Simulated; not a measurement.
Reactions of CH4BFTe (`C[Te]BF`).

Isolated molecules relaxed with PBE0-D4/def2-TZVP; ΔE leaves out vibrations. CCSD(T)/CBS is the MP2 limit (def2-TZVPP, def2-QZVPP) plus CCSD(T) − MP2 in def2-TZVPP, frozen cores. This one scheme is used for every species, atoms too. DFT in def2-TZVPP. B3LYP here is the variant with VWN-RPA as its local correlation; programs differ in this. No spin–orbit coupling; open shells (•) take unrestricted orbitals. Spin–orbit coupling would lower the free atoms: a little for B, C, F; strongly for Te. Elements past krypton have def2 core potentials. Bonds to As, Te are less sure, by a few kJ/mol each and by 10 to 20 or more in all where they break to atoms, as the def2 sets lack core-valence functions. Scalar relativity is left out up to krypton. Each species was taken in one conformer, which may not be the lowest.

```
                                         reaction  B3LYP-D4 (kJ/mol)  B2PLYP (kJ/mol)  CCSD(T)/CBS(def2) (kJ/mol)
                `C[Te]BF` + CH₄ → `CB[Te]C` + H–F                130              132                         116
                  `C[Te]BF` + H₂ → `B[Te]C` + H–F                106              103                          94
     `C[Te]BF` + `O[AsH2]` → `C[Te][AsH]O` + `BF`                -19              -12                         -12
        `C[Te]BF` + `C=CF` → `C=C(F)[Te]C` + `BF`                 89               92                          90
                `C[Te]BF` + BH₃ → `B[Te]C` + `BF`                -30              -31                         -32
            `C[Te]BF` → B• + C• + F• + 4 H• + Te•               2864             2837                        2871
`C[Te]BF` + `C#C[SiH3]` → `C#C[SiH2][Te]C` + `BF`                 -2                3                          -3
 `C[Te]BF` + `N[SiH2]F` → `C[Te][SiH](N)F` + `BF`                  4               11                           6
          `C[Te]BF` + `OBO` → `C[Te]B(O)O` + `BF`                 24               26                          22
```

Largest T1 diagnostic: 0.015, for `B[Te]C`.

Wall-clock times of runs on species here (2 to 11 atoms): PBE0-D4/def2-TZVPP single point (18 runs), 0.05 to 6 s each on 2 to 4 threads; CCSD(T)/def2-QZVPP single point (6 runs), 0.15 to 23 s each on 2 threads, plus one NVIDIA H100 GPU for one of the runs; MP2/def2-QZVPP single point (12 runs), 4.9 to 40 s each on 2 to 4 threads, plus one NVIDIA H100 GPU for one of the runs; PBE0-D4/def2-TZVP vibrational analysis (13 runs), 0.15 s to 2.7 min each on 2 to 4 threads. They ran on various AMD EPYC, Arm Neoverse and Intel Xeon processors (where recorded). Some hosts and some GPUs were shared, and the program was a development build.
